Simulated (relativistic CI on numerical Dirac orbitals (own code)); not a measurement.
# Sensitivity of the levels of Ds22+ to α and to the nuclear radius

These numbers are calculated, not measured: Dirac-Coulomb-Breit CI, KLI orbitals optimised for each configuration, derivatives by finite differences, unscaled Slater integrals, QED left out (own radial code, finite nucleus).

Configuration list (outside the closed core [Xe] 4f14 5d10): 5f8.6s2, 5f10, 5f9.6s. The list is cut by size and lacks configurations that can hold low levels.

With x = (α/α₀)² − 1 an excitation energy changes as ω = ω₀ + qx; K = 2q/ω₀ is the relative enhancement. Terms are leading LS components, so labels can repeat. The field-shift factor is F = δν/δ⟨r²⟩ for the transition from the lowest level.

Lowest level 5f8.6s2 7F_6.

| Level | ω₀ (cm⁻¹) | q (cm⁻¹) | F (GHz/fm²) |
| --- | --- | --- | --- |
| 5f8.6s2 5D_4 | 7232.8 | -4680 | -2.96 |
| 5f8.6s2 3P_2 | 23040.5 | 878.5 | 3.14 |
| 5f8.6s2 7F_5 | 30565.2 | 37430 | 33.4 |
| 5f8.6s2 7F_3 | 36905.1 | 36470 | 33.1 |
| 5f8.6s2 5D_0 | 38882.0 | 19100 | 16.2 |
| 5f8.6s2 7F_6 | 39828.8 | 22710 | 22.9 |
| 5f8.6s2 7F_1 | 45456.7 | 40960 | 36.8 |
| 5f8.6s2 3H_4 | 51823.7 | 26310 | 27.2 |
| 5f8.6s2 5L_10 | 57081.5 | 27580 | 30.1 |
| 5f8.6s2 3I_7 | 57798.7 | 26390 | 29 |
| 5f8.6s2 5H_5 | 63691.6 | 30750 | 32.3 |
| 5f8.6s2 3K_8 | 64520.3 | 28240 | 31.2 |
| 5f8.6s2 5G_3 | 67624.2 | 32220 | 34.3 |
| 5f8.6s2 5L_9 | 67897.7 | 30160 | 33.4 |
| 5f8.6s2 3H_6 | 70644.0 | 29570 | 32.8 |
| 5f8.6s2 5G_5 | 70853.7 | 27000 | 29.9 |
| 5f8.6s2 7F_4 | 71321.2 | 65410 | 59.8 |
| 5f8.6s2 3F_2 | 72050.8 | 38020 | 39.2 |
| 5f8.6s2 7F_2 | 75744.4 | 48190 | 46.9 |
| 5f8.6s2 3I_7 | 76917.4 | 28190 | 32.9 |
| 5f8.6s2 5D_3 | 82663.9 | 33470 | 36.9 |
| 5f8.6s2 3H_6 | 83203.8 | 48070 | 48.1 |
| 5f8.6s2 5F_4 | 83285.8 | 40890 | 41.4 |

At this charge energies of transitions that change n are usually good to better than 1 %, and those within a shell (Δn = 0) to a few per cent. Terms inside the open d or f shell come out 10 to 20 % too wide with unscaled integrals.

Q: Which transition from the lowest level has the largest |K|?

A: 5f8.6s2 7F_5 at 30565.2 cm⁻¹, K = 2.45.
